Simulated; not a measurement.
Values are calculated unless marked as measured or tabulated.
All-electron atom: Cd I in [Kr] 4d10 5s2. Code: a radial shooting solver on a logarithmic mesh with Libxc functionals. Model: Dirac Kohn-Sham, PW91, spin-unpolarised, spherical densities, finite nucleus; Fermi nuclear charge, rms radius 4.6087 fm.

Normalised radial functions P(r) = r R(r) (large component), r in bohr:

r,4p1/2,4p3/2
0.002896,0.0086,0.0045
0.003345,0.0106,0.0059
0.003863,0.0132,0.0077
0.004461,0.0164,0.0101
0.005152,0.0204,0.0132
0.005998,0.0258,0.0175
0.006927,0.0323,0.0227
0.007999,0.0403,0.0294
0.009238,0.0503,0.0379
0.01067,0.0627,0.0486
0.01232,0.0779,0.0620
0.01423,0.0964,0.0785
0.01643,0.1186,0.0988
0.01913,0.1466,0.1247
0.0221,0.1775,0.1539
0.02552,0.2128,0.1878
0.02947,0.2518,0.2259
0.03403,0.2932,0.2672
0.03931,0.3350,0.3100
0.04539,0.3737,0.3513
0.05242,0.4047,0.3866
0.06103,0.4224,0.4111
0.07048,0.4176,0.4149
0.0814,0.3840,0.3918
0.09401,0.3152,0.3348
0.1086,0.2074,0.2391
0.1254,0.0620,0.1044
0.1448,-0.1127,-0.0627
0.1672,-0.2992,-0.2471
0.1947,-0.4803,-0.4336
0.2248,-0.6033,-0.5699
0.2597,-0.6457,-0.6330
0.2999,-0.5822,-0.5953
0.3463,-0.4033,-0.4434
0.4,-0.1218,-0.1851
0.4619,0.2262,0.1482
0.5335,0.5861,0.5053
0.621,0.9115,0.8417
0.7172,1.1139,1.0651
0.8283,1.1827,1.1604
0.9566,1.1207,1.1242
1.105,0.9597,0.9834
1.276,0.7475,0.7826
1.473,0.5304,0.5682
1.702,0.3425,0.3761
1.981,0.1938,0.2192
2.288,0.1012,0.1181
2.642,0.0470,0.0568
3.051,0.0191,0.0240
3.524,0.0067,0.0088
4.07,0.0020,0.0027
4.7,0.0005,0.0007
5.428,0.0001,0.0001
6.319,0.0000,0.0000
7.298,0.0000,0.0000
8.428,0.0000,0.0000
9.734,0.0000,0.0000

4p1/2: eigenvalue -71.020 eV, 2 radial nodes at r = 0.132, 0.422 bohr, <r> = 0.939 bohr, 90 % of the charge inside 1.39 bohr. 4p3/2: eigenvalue -65.180 eV, 2 radial nodes at r = 0.138, 0.434 bohr, <r> = 0.970 bohr, 90 % of the charge inside 1.43 bohr.

Time and hardware: the run behind this took 0.11 s of wall time on one thread (processor not recorded).
